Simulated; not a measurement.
Consider the ligand exchange at the Si–C bond: `FC([SiH3])Br` + `[OH][Ga]([F])[F]` → `[F][Ga]([F])[O][SiH3]` + `FCBr`.

Computed with an electronic-structure code on PBE0-D4/def2-TZVP structures; ΔE is electronic, products minus reactants. CCSD(T)/CBS adds triple-zeta CCSD(T) − MP2 to the extrapolated MP2 energy (def2 sets, frozen cores). DFT in def2-TZVPP. B3LYP here is the variant with VWN-RPA as its local correlation; programs differ in this. For Br, Ga outer-core shells are correlated without core-valence functions, which leaves a few kJ/mol of doubt a bond. Scalar relativity is left out up to krypton. One conformer a species, not always the lowest.

```tsv
level	ΔE (kJ/mol)
PBE-D4	-95.7
B3LYP-D4	-114.3
ωB97X-V	-113.2
r2SCAN	-110.4
PBE0	-107.3
CCSD/def2-TZVPP	-120.7
HF/def2-QZVPP	-147.2
HF/CBS(def2)	-147.5
```

Problem. What does CCSD(T)/CBS give? (Best estimate.)

Solution. The calculation gave: -112.8 kJ/mol. The listed levels differ from it by 17.1, -1.5, -0.4, 2.4, 5.5, -7.9, -34.4, -34.7 kJ/mol.

Largest T1 diagnostic among the species: 0.015.

From PBE to PBE0 (25 % exact exchange), in def2-TZVPP and without D4, ΔE moves by −10.3 kJ/mol. In def2-TZVPP, CCSD(T) changes the Hartree–Fock value by +28.9 kJ/mol (the triples alone add +4.5 kJ/mol) and MP2 changes it by +27.3 kJ/mol.

CCSD(T)/CBS has its own doubt, a few kJ/mol and more with outer-core shells, so smaller differences from it don't rank the levels.

Wall times of runs on species here (5 to 8 atoms): PBE-D4/def2-TZVPP single point (4 runs), 0.8 to 2 s each; B3LYP-D4/def2-TZVPP single point (4 runs), 1.1 to 3.9 s each; PBE0-D4/def2-TZVP relaxation (4 runs), 6.5 to 26 s each; CCSD(T)/def2-TZVPP single point (4 runs), 4.7 s to 2.4 min each. They ran on 2 to 4 threads of Arm Neoverse V1 or Arm Neoverse V2 (where recorded). Some hosts were shared with other jobs. The program was a development build.
